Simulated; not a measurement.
Ionisation ladder of mendelevium, from Md XLV to Md LXVI. Each ion is in the ground configuration listed by NIST, and IE = E(next ion) - E(this ion). All-electron calculation, non-relativistic Kohn-Sham, PBE, spin-polarised, spherical densities, point nucleus; open shells are filled with parallel spins first (spin-orbit coupling, left out, can overturn this in heavy ions); relativity is left out, which matters for an element this heavy. Program: a radial shooting solver on a logarithmic mesh with Libxc functionals.

species     configuration  E (hartree)  IE, Delta-SCF (eV)  -e(HOMO) (eV)     HOMO  <r> HOMO (bohr)  IE, NIST (eV)    kind  error (eV)
Md XLV     [Kr] 4d10 4f11  -30938.9863              2261.7         2222.6  4f down            0.277           2110  theory      +151.7
Md XLVI    [Kr] 4d10 4f10  -30855.8693              2340.5         2301.0  4f down            0.275           2200  theory      +140.5
Md XLVII    [Kr] 4d10 4f9  -30769.8570              2420.1         2380.2  4f down            0.272           2290  theory      +130.1
Md XLVIII   [Kr] 4d10 4f8  -30680.9182              2500.6         2460.2  4f down            0.270           2390  theory      +110.6
Md XLIX     [Kr] 4d10 4f7  -30589.0230              2601.9         2560.5    4f up            0.267           2480  theory      +121.9
Md L        [Kr] 4d10 4f6  -30493.4045              2685.3         2643.5    4f up            0.265           2580  theory      +105.3
Md LI       [Kr] 4d10 4f5  -30394.7212              2769.6         2727.3    4f up            0.263           2680  theory       +89.6
Md LII      [Kr] 4d10 4f4  -30292.9410              2854.7         2812.0    4f up            0.261           2760  theory       +94.7
Md LIII     [Kr] 4d10 4f3  -30188.0325              2940.7         2897.5    4f up            0.260           2860  theory       +80.7
Md LIV      [Kr] 4d10 4f2  -30079.9654              3027.4         2983.9    4f up            0.258           2950  theory       +77.4
Md LV       [Kr] 4d10 4f1  -29968.7101              3114.9         3071.0    4f up            0.256           3050  theory       +64.9
Md LVI          [Kr] 4d10  -29854.2385              3526.6         3486.9       4d            0.282           3513  theory       +13.6
Md LVII          [Kr] 4d9  -29724.6372              3606.3         3566.4  4d down            0.281           3592  theory       +14.3
Md LVIII         [Kr] 4d8  -29592.1080              3686.3         3646.2  4d down            0.280           3675  theory       +11.3
Md LIX           [Kr] 4d7  -29456.6397              3766.5         3726.4  4d down            0.278           3762  theory        +4.5
Md LX            [Kr] 4d6  -29318.2239              3846.8         3806.7  4d down            0.277           3845  theory        +1.8
Md LXI           [Kr] 4d5  -29176.8550              3948.4         3907.1    4d up            0.275           3926  theory       +22.4
Md LXII          [Kr] 4d4  -29031.7547              4031.1         3989.7    4d up            0.274           4109  theory       -77.9
Md LXIII         [Kr] 4d3  -28883.6157              4114.1         4072.5    4d up            0.273           4194  theory       -79.9
Md LXIV          [Kr] 4d2  -28732.4271              4197.3         4155.6    4d up            0.272           4286  theory       -88.7
Md LXV           [Kr] 4d1  -28578.1809              4280.6         4238.9    4d up            0.271           4371  theory       -90.4
Md LXVI              [Kr]  -28420.8721              4600.9         4561.6       4p            0.284           4720  theory      -119.1

Reference values: NIST Atomic Spectra Database (exp. = measured, semi-emp. = semi-empirical, theory = theoretical value adopted there). The ionisation energy per charge of the ion left behind rises most, in proportion, at Md LVI ([Kr] 4d10), from 56.635 to 62.976 eV. Relativity is left out here, which matters for elements this heavy. Open shells are spherical and high-spin; term and fine-structure splittings are not resolved.

Run times: 23 timed runs behind this took 0.14 to 0.18 s of wall time each (median 0.17 s), on one thread (processor not recorded).
